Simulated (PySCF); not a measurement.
Job file and geometry (Å, from GFN2-xTB) of an NMR shielding run on `FC(F)(F)[C@@H]1[C@H]([SiH3])P1[SiH3]`, C3H8F3PSi2, PySCF 2.14.0, density-fitted response routines, GIAO PBE0/pcSseg-1 NMR shielding, non-relativistic, gas phase; density fitting, a coarse starting grid and PySCF grid level 2 are the driver's defaults:

```
$ OMP_NUM_THREADS=1 python probes_run.py task.json out

{"job": {"kind": "nmr", "xc": "PBE0", "basis": "pcSseg-1"}, "charge": 0, "multiplicity": 1}
F     -2.535812     1.159599    -0.622076
C     -1.460822     1.401875     0.158345
F     -1.814399     1.045408     1.399157
F     -1.319469     2.739103     0.172597
C     -0.228750     0.722057    -0.335920
C     -0.088241    -0.764538    -0.176068
Si    -1.461596    -1.849701     0.573431
P      1.008242     0.232396     0.949051
Si     2.866733     0.417088    -0.312805
H      0.107478     1.180510    -1.263045
H      0.431042    -1.233744    -1.007793
H     -0.990074    -3.220311     0.363652
H     -1.626749    -1.573366     1.994363
H     -2.684942    -1.614489    -0.191490
H      3.246563     1.828469    -0.373602
H      3.901402    -0.381397     0.339710
H      2.642396    -0.076928    -1.677418
```

Problem. Write the output of this run.

Solution. 
```
coarse grid: 16352 points
cycle   1  E = -1337.9152210779  dE =  1.132e+00  |g| = 8.681e-01  |ddm| = 3.835e+00
cycle   2  E = -1337.7934918526  dE =  1.217e-01  |g| = 1.275e+00  |ddm| = 1.089e+00
cycle   3  E = -1338.0428484921  dE = -2.494e-01  |g| = 6.277e-02  |ddm| = 6.610e-01
cycle   4  E = -1338.0432438608  dE = -3.954e-04  |g| = 4.396e-02  |ddm| = 1.017e-01
cycle   5  E = -1338.0436997105  dE = -4.558e-04  |g| = 9.314e-03  |ddm| = 5.230e-02
cycle   6  E = -1338.0437202774  dE = -2.057e-05  |g| = 3.255e-03  |ddm| = 1.614e-02
cycle   7  E = -1338.0437230030  dE = -2.726e-06  |g| = 8.359e-04  |ddm| = 4.637e-03
final grid: 147192 points
cycle   8  E = -1338.1161185899  dE = -4.984e-05  |g| = 7.310e-03  |ddm| = 3.293e-02
cycle   9  E = -1338.1161007973  dE =  1.779e-05  |g| = 1.157e-02  |ddm| = 1.636e-02
cycle  10  E = -1338.1161303387  dE = -2.954e-05  |g| = 7.363e-04  |ddm| = 1.115e-02
cycle  11  E = -1338.1161304587  dE = -1.200e-07  |g| = 3.623e-04  |ddm| = 1.441e-03
cycle  12  E = -1338.1161304869  dE = -2.821e-08  |g| = 1.053e-04  |ddm| = 3.668e-04
cycle  13  E = -1338.1161304887  dE = -1.846e-09  |g| = 1.867e-05  |ddm| = 9.564e-05
cycle  14  E = -1338.1161304888  dE = -7.458e-11  |g| = 6.191e-06  |ddm| = 2.490e-05
converged SCF energy = -1338.1161304888

GIAO shielding tensors (ppm)
atom      isotropic    diamagn.    paramagn.     s11        s22        s33       span
  0 F      239.869     473.676    -233.807    146.029    239.272    334.308    188.280
  1 C       50.216     241.872    -191.656     39.461     49.387     61.800     22.339
  2 F      257.341     475.900    -218.559    176.387    266.735    328.902    152.515
  3 F      242.176     471.719    -229.543    151.560    230.772    344.195    192.635
  4 C      158.157     258.563    -100.406    127.195    149.837    197.439     70.243
  5 C      178.674     260.540     -81.866    146.561    184.734    204.726     58.165
  6 Si     413.236     879.642    -466.406    373.924    409.537    456.247     82.323
  7 P      610.093     967.498    -357.405    366.665    547.745    915.868    549.202
  8 Si     404.888     880.731    -475.843    339.144    408.980    466.541    127.396
  9 H       29.340      33.354      -4.014     22.560     28.322     37.138     14.578
 10 H       30.761      34.126      -3.365     23.245     28.125     40.914     17.669
 11 H       27.438      28.662      -1.224     23.707     25.005     33.601      9.895
 12 H       27.856      28.793      -0.938     23.988     26.631     32.948      8.960
 13 H       27.302      28.717      -1.415     22.610     26.377     32.920     10.311
 14 H       27.500      29.224      -1.724     23.520     25.207     33.773     10.253
 15 H       27.673      29.262      -1.589     23.823     25.051     34.146     10.323
 16 H       28.478      30.138      -1.660     24.477     26.961     33.997      9.520
```

Size and cost of the density-fitted run: 214 basis functions, 41 s wall time on 1 thread of an Arm Neoverse V1, shared host; peak memory 1 GiB.
